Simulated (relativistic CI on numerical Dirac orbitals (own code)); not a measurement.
# Inner-shell lines of Dy³³⁺

Calculated at this level of theory: Dirac-Coulomb-Breit CI, separate exchange-only KLI orbitals for each configuration, model QED, valence Slater integrals scaled by 0.85 (own radial code, finite nucleus).

CI space (outside the closed core 2s2 2p6 3s2 3p6 3d10): 1s²4s²4p³, 1s4s²4p⁴, 1s4s²4p³5p, 1s²4s4p⁴, 1s4s4p⁵, 1s4s4p⁴5p. Levels of other configurations are missing.

The table holds the strongest lines. The upper levels have an inner-shell vacancy. Auger decay, open to those above the ionisation limit, is not computed, and radiative decays to configurations outside the model are missing too. Absolute energies can be off by a few tenths of a per cent, and at this charge the scaling can make term splittings too narrow, so close lines can change order. LS names give the leading component, which can be well under half, for lower levels too. Brackets number the levels in order of energy.

| λ (Å) | Upper | Lower | A (s⁻¹) | gA (s⁻¹) |
| --- | --- | --- | --- | --- |
| 0.230968 | 1s4s²4p⁴ ⁴P5/2 [14] | 1s²4s²4p³ ²D°5/2 [3] | 2.22e+14 | 1.33e+15 |
| 0.230956 | 1s4s²4p⁴ ²P3/2 [15] | 1s²4s²4p³ ²D°5/2 [3] | 4.76e+14 | 1.90e+15 |
| 0.230952 | 1s4s²4p⁴ ²D5/2 [19] | 1s²4s²4p³ ²P°3/2 [5] | 3.61e+14 | 2.17e+15 |
| 0.230949 | 1s4s²4p⁴ ⁴P5/2 [14] | 1s²4s²4p³ ⁴S°3/2 [2] | 2.76e+14 | 1.66e+15 |
| 0.230737 | 1s4s²4p⁴ ²P3/2 [15] | 1s²4s²4p³ ²P°3/2 [1] | 1.08e+15 | 4.33e+15 |
| 0.230736 | 1s4s²4p⁴ ²D3/2 [20] | 1s²4s²4p³ ²P°1/2 [4] | 3.50e+14 | 1.40e+15 |
| 0.230725 | 1s4s²4p⁴ ²D5/2 [19] | 1s²4s²4p³ ²D°5/2 [3] | 5.66e+14 | 3.39e+15 |
| 0.230719 | 1s4s²4p⁴ ⁴P3/2 [17] | 1s²4s²4p³ ⁴S°3/2 [2] | 3.97e+14 | 1.59e+15 |
| 0.230717 | 1s4s4p⁵ ⁴P°5/2 [22] | 1s²4s4p⁴ ⁴P5/2 [6] | 6.12e+14 | 3.67e+15 |
| 0.230713 | 1s4s²4p⁴ ²D3/2 [20] | 1s²4s²4p³ ²D°5/2 [3] | 6.40e+14 | 2.56e+15 |
| 0.230713 | 1s4s²4p⁴ ²P1/2 [18] | 1s²4s²4p³ ⁴S°3/2 [2] | 8.88e+14 | 1.78e+15 |
| 0.230707 | 1s4s²4p⁴ ⁴P1/2 [21] | 1s²4s²4p³ ²P°3/2 [5] | 1.15e+15 | 2.30e+15 |
| 0.230695 | 1s4s4p⁵ ²P°3/2 [23] | 1s²4s4p⁴ ⁴P5/2 [6] | 7.13e+14 | 2.85e+15 |
| 0.228273 | 1s4s²4p³5p ²D5/2 [36] | 1s²4s²4p³ ²P°3/2 [1] | 3.23e+14 | 1.94e+15 |
| 0.22827 | 1s4s4p⁴5p ⁴P°5/2 [95] | 1s²4s4p⁴ ⁴P5/2 [6] | 3.19e+14 | 1.91e+15 |
| 0.228263 | 1s4s4p⁴5p ⁴D°7/2 [96] | 1s²4s4p⁴ ⁴P5/2 [6] | 2.30e+14 | 1.84e+15 |
| 0.228258 | 1s4s²4p³5p ⁴P5/2 [55] | 1s²4s²4p³ ⁴S°3/2 [2] | 2.51e+14 | 1.50e+15 |
| 0.228257 | 1s4s²4p³5p ²D5/2 [60] | 1s²4s²4p³ ²D°5/2 [3] | 2.72e+14 | 1.63e+15 |
| 0.228254 | 1s4s²4p³5p ²F7/2 [61] | 1s²4s²4p³ ²D°5/2 [3] | 2.50e+14 | 2.00e+15 |
| 0.228245 | 1s4s²4p³5p ²D5/2 [81] | 1s²4s²4p³ ²P°3/2 [5] | 2.92e+14 | 1.75e+15 |

The run behind this took 0.57 s of wall time on one thread (processor not recorded).
